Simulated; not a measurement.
Problem. Coulomb parameter of the 3d shell of the iron ion Fe2+ in the model configuration [Ar] 3d4.5 4p1.5, as a second difference U = [E(n + 0.5) + E(n - 0.5) - 2 E(n)] / (0.5)^2 with all orbitals relaxed. "Bare": the charge of the atom changes with n. "Screened": the 4p shell takes up the change at fixed total charge, which measures U(3d,3d) + U(4p,4p) - 2 U(3d,4p). All-electron calculation, scalar-relativistic Kohn-Sham, BLYP, spin-unpolarised, spherical densities, finite nucleus; Fermi nuclear charge, rms radius 3.7377 fm. Program: a radial shooting solver on a logarithmic mesh with Libxc functionals. Estimate both.

Solution. U(bare) = 17.865 eV, U(screened by 4p) = 6.000 eV, against the Slater integral F0(3d,3d) = 25.767 eV with frozen orbitals.

Run times: 5 timed runs behind this needed 0.12 to 0.13 s of wall time each (median 0.12 s), on one thread (processor not recorded).
